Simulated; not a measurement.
Reactions of ClFH4OSSi2 (`O[SiH](F)S[SiH2]Cl`).

Gas-phase electronic energies from the program, PBE0-D4/def2-TZVP geometries. CBS: MP2 limit from def2 TZ/QZ plus the TZ coupled-cluster correction, frozen cores. This one scheme is used for every species. def2 core potentials past Kr. For Ge, Te, Ti outer-core shells are correlated without core-valence functions, which leaves a few kJ/mol of doubt a bond. Scalar relativity is left out up to krypton. Each species was taken in one conformer, which may not be the lowest.

| reaction | CCSD(T)/CBS(def2) (eV) |
| --- | --- |
| `O[SiH](F)S[SiH2]Cl` + `B[CH2][GeH3]` → `O[SiH2]S[SiH2]Cl` + `FB[CH2][GeH3]` | 0.06 |
| `O[SiH](F)S[SiH2]Cl` + `O[SiH](O)O` → `O[SiH](O)O[SiH](O)F` + `S[SiH2]Cl` | -0.71 |
| `O[SiH](F)S[SiH2]Cl` + `O[SiH2][GeH3]` → `O[SiH](O)S[SiH2]Cl` + `F[SiH2][GeH3]` | -0.01 |
| `O[SiH](F)S[SiH2]Cl` + `CC(=O)O` → `CC(=O)O[SiH2]Cl` + `O[SiH](F)S` | -0.23 |
| `O[SiH](F)S[SiH2]Cl` + `CC[Te]C` → `C[Te][SiH](O)F` + `CCS[SiH2]Cl` | 0.34 |
| `O[SiH](F)S[SiH2]Cl` + `CN[SiH3]` → `CN([SiH3])[SiH2]Cl` + `O[SiH](F)S` | ? |
| `O[SiH](F)S[SiH2]Cl` + `C[O][Al]([F])[O]C` → `CO[SiH](F)S[SiH2]Cl` + `C[O][Al]([OH])[F]` | ? |
| `O[SiH](F)S[SiH2]Cl` + `[NH2][Ti]([OH])([OH])[F]` → `F[SiH](F)S[SiH2]Cl` + `[NH2][Ti]([OH])([OH])[OH]` | ? |
| `O[SiH](F)S[SiH2]Cl` + `C[SiH](O)O[SiH](O)O` → `C[Si@H](O)O[Si@@H](O)F` + `O[SiH](O)S[SiH2]Cl` | -0.04 |
| `O[SiH](F)S[SiH2]Cl` + `B[NH][GeH3]` → `BN[SiH2]Cl` + `O[SiH](F)[S][GeH3]` | -0.36 |

Problem. Fill in the missing values. (An estimate is asked.)

Solution. The program gave: `O[SiH](F)S[SiH2]Cl` + `CN[SiH3]` → `CN([SiH3])[SiH2]Cl` + `O[SiH](F)S`: -0.09 eV; `O[SiH](F)S[SiH2]Cl` + `C[O][Al]([F])[O]C` → `CO[SiH](F)S[SiH2]Cl` + `C[O][Al]([OH])[F]`: -0.12 eV; `O[SiH](F)S[SiH2]Cl` + `[NH2][Ti]([OH])([OH])[F]` → `F[SiH](F)S[SiH2]Cl` + `[NH2][Ti]([OH])([OH])[OH]`: +0.13 eV.

Largest T1 diagnostic: 0.024, for `[NH2][Ti]([OH])([OH])[OH]`.

Wall times of runs on species here (6 to 15 atoms): PBE0-D4/def2-TZVP relaxation (29 runs), 15 s to 2.8 min each on 2 to 4 threads, plus one NVIDIA H100 GPU for 7 of the runs; PBE0-D4/def2-TZVP vibrational analysis (21 runs), 43 s to 4 min each on 2 to 4 threads, plus one NVIDIA H100 GPU for one of the runs. They ran on various AMD EPYC, Arm Neoverse and Intel Xeon processors (where recorded). Some hosts and some GPUs were shared with other jobs. The program was a development build.
